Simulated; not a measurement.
Lv0.75+, configuration [Rn] 5f14 6d10 7s2 7p(up 3, down 0.25) (fractional occupations, a model configuration). Calculated with a radial shooting solver on a logarithmic mesh with Libxc functionals: scalar-relativistic Kohn-Sham, PBE, spin-polarised, spherical densities, finite nucleus; Fermi nuclear charge, rms radius 6.12 fm (estimated from 0.836 A^(1/3) + 0.57 fm).

Radial electron density D(r) = 4 pi r^2 rho(r):

| r (bohr) | D(r) (e/bohr) | spin D(r) |
|---|---|---|
| 0.0005094 | 44.92 | -0.000135 |
| 0.0006959 | 61.28 | -0.000178 |
| 0.0009583 | 82.29 | -0.000224 |
| 0.00132 | 107.3 | -0.000258 |
| 0.001803 | 134.2 | -0.000249 |
| 0.002483 | 161.1 | -0.000124 |
| 0.003419 | 181.5 | 0.000266 |
| 0.004671 | 188.8 | 0.00117 |
| 0.006433 | 180.1 | 0.00311 |
| 0.008788 | 162.1 | 0.00656 |
| 0.0121 | 154.6 | 0.0119 |
| 0.01667 | 180.6 | 0.0175 |
| 0.02277 | 228.2 | 0.0178 |
| 0.03136 | 244.8 | 0.00733 |
| 0.04284 | 208.6 | -0.00454 |
| 0.05899 | 200.9 | 0.00844 |
| 0.08124 | 244.9 | 0.0290 |
| 0.111 | 210.9 | 0.00352 |
| 0.1528 | 171.0 | 0.0209 |
| 0.2105 | 192.9 | 0.0403 |
| 0.2875 | 118.9 | 0.00412 |
| 0.396 | 81.52 | 0.101 |
| 0.541 | 77.45 | -0.0178 |
| 0.745 | 43.54 | 0.208 |
| 1.026 | 25.78 | 0.0835 |
| 1.402 | 14.29 | 0.00903 |
| 1.93 | 6.318 | 0.985 |
| 2.658 | 2.566 | 1.31 |
| 3.631 | 0.8554 | 0.638 |
| 5.001 | 0.1533 | 0.124 |
| 6.832 | 0.01164 | 0.00927 |
| 9.409 | 0.0002141 | 0.000155 |

D(r) has 5 maxima, at r = 0.00463, 0.0292, 0.0859, 0.201, 0.461 bohr, and minima at 0.0114, 0.0519, 0.146, 0.377 bohr, inside which lie 1.76, 10.38, 30.16, 62.73 electrons.

Cost: the calculation behind this took 0.48 s of wall time on one thread of Intel Xeon Platinum 8488C. The host was shared with other jobs.
